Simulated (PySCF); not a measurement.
## Ac⁷⁶⁺: fine-structure interval

Ac⁷⁶⁺ [Ne] 3s2 3p1 [3p1/2^1, M_J = 1/2] → Ac⁷⁶⁺ [Ne] 3s2 3p1 [3p3/2^1, M_J = 3/2], as a difference of total energies. Calculation: PySCF 2.14, in an even-tempered Gaussian basis (17 s from 30 bohr⁻², ratio 2.4; 14 p from 39 bohr⁻², ratio 2.4; 4 d from 130 bohr⁻², ratio 2.6; 4 f from 190 bohr⁻², ratio 2.6); the two-component X2C-1e Hamiltonian. Correlated levels: 1s2 frozen; the 44 highest virtual spinors dropped. "Screened" scales the spin-orbit matrix elements by Boettger's factors to mimic the two-electron term; Breit and QED terms are absent.

| method | fine-structure interval (cm⁻¹) |
| --- | --- |
| GHF (screened spin-orbit) | 7281000 |
| GMP2 (screened spin-orbit) | 7272000 |
| GHF (bare spin-orbit) | 7479000 |
